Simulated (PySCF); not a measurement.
CH₈Si₂, charge -1, doublet, geometry from GFN2-xTB (a state made from the parent by changing its charge; the spin is typed, not shown lowest) (in this run its highest filled SCF level lies above zero, so its values depend strongly on the basis, on diffuse functions most of all). Base run: PySCF with DF-BLYP/def2-TZVPD.

PySCF was given this input:
```python
from pyscf import gto, scf, dft
import numpy

mol = gto.M(
    atom='''
Si    1.321840    0.747185    0.018550
C     0.304305   -0.862948   -0.159684
Si   -1.465487   -0.310137    0.061533
H     2.814673    0.601153   -0.117312
H     1.104940    1.227750   -1.425940
H     1.330131    0.755330    1.556211
H     0.581245   -1.604765    0.591803
H     0.450860   -1.331236   -1.134849
H    -1.867257    0.585291   -1.042259
H    -1.680308    0.193099    1.433456
H    -2.549051   -1.367595   -0.024162
''',
    basis='def2-tzvpd',
    charge=-1,
    spin=1,
    verbose=4,
)
print('smallest overlap eigenvalue', numpy.linalg.eigvalsh(mol.intor('int1e_ovlp'))[0])

mf = dft.UKS(mol)
mf.xc = 'blyp'
mf = mf.density_fit(auxbasis='def2-universal-jkfit')
mf.kernel()
```

The base run was repeated with changes; each row names its change, and settings that it needs were set with it.

```tsv
change	ΔE vs base (mEh)	basis functions	orbitals kept	SCF cycles	outcome
base	0.000	195	195	11	converged
remove_linear_dep_ threshold = 1e-8	0.000	195	195	11	converged
remove_linear_dep_ threshold = 1e-5	0.000	195	195	11	converged
remove_linear_dep_ threshold = 1e-2	-	195	-	50	not converged
cart = on	-2.821	213	213	12	converged
remove_linear_dep_ threshold = 1e-3	-	195	-	50	not converged
remove_linear_dep_ threshold = 1e-6	0.000	195	195	11	converged
remove_linear_dep_ threshold = 1e-4	-	195	-	50	not converged
```

Open shells are given as the SCF converged; they aren't shown to be the lowest states, and a large step between rows can be another state.
